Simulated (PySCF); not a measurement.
All values below come from PBE-D3(BJ)/def2-TZVP // PBE0-D4/def2-TZVP (PySCF). All species are isolated molecules in the gas phase. One relaxed conformer stands for a flexible species; it need not be the lowest. Excitations are Tamm–Dancoff values on a coarser integration grid. The basis has no diffuse functions, so Rydberg states are missing or too high.

Reference species (SMILES): `NC1CC1` (neutral, multiplicity 1).

- HOMO–LUMO gap: 5.93 eV
- S1 excitation (TDA): 6.04 eV
- HOMO: -5.43 eV
- S1 oscillator strength: 0.016

After one change: the HOMO–LUMO gap falls by 1.50 eV; the S1 excitation (TDA) falls by 1.21 eV; the HOMO drops by 0.41 eV; the S1 oscillator strength drops by 0.014.

Task: Which change was made? The new species is one of these.
A) `C/C=C/N`
B) `C=CNC` (C–C–N–C torsion 152°)
C) `C/C=C\N`
D) `C=NCC` (C–N–C–C torsion 122°)

Result: D, `C=NCC` (C–N–C–C torsion 122°)
